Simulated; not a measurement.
The cluster ScC₄, relaxed as a doublet with UKS PBE0-D4/def2-SVP, starting from the GFN2-xTB geometry. Force threshold 0.02 eV/Å.

The relaxation made no stability test and no search for a lower SCF solution. The structure comes from a short search, and lower isomers may exist.

Start:

```xyz
5

Sc    0.775    1.282   -0.598
C    -1.435    0.797   -0.150
C    -0.993   -0.301    0.239
C     0.219   -0.978    0.359
C     1.435   -0.799    0.149
```

**Question.** Estimate the energy that the relaxation releases and the steps that it takes.

**Answer.** 52.3 kJ/mol, in 5 steps; 6 s on 4 threads of Intel Xeon 6975P-C on a shared host. No frequencies were taken in this run, so the end may be a saddle point.

**Question.** Does the start keep its bonding and symmetry?

**Answer.** By distances, no bond broke or formed. The bond that changes most is Sc1–C3, from 2.52 to 2.25 Å (atoms count from 1). Point group C2v at the start, C2v at the end, both within 0.05 Å.

**Question.** Predict the relaxed structure.

**Answer.** 
```xyz
5

Sc    0.672    1.112   -0.519
C    -1.451    0.850   -0.167
C    -0.958   -0.252    0.212
C     0.247   -0.923    0.336
C     1.490   -0.787    0.138
```
Bond lengths: 4 × C–Sc 2.17 to 2.25 Å; 3 × C–C 1.27 to 1.38 Å.
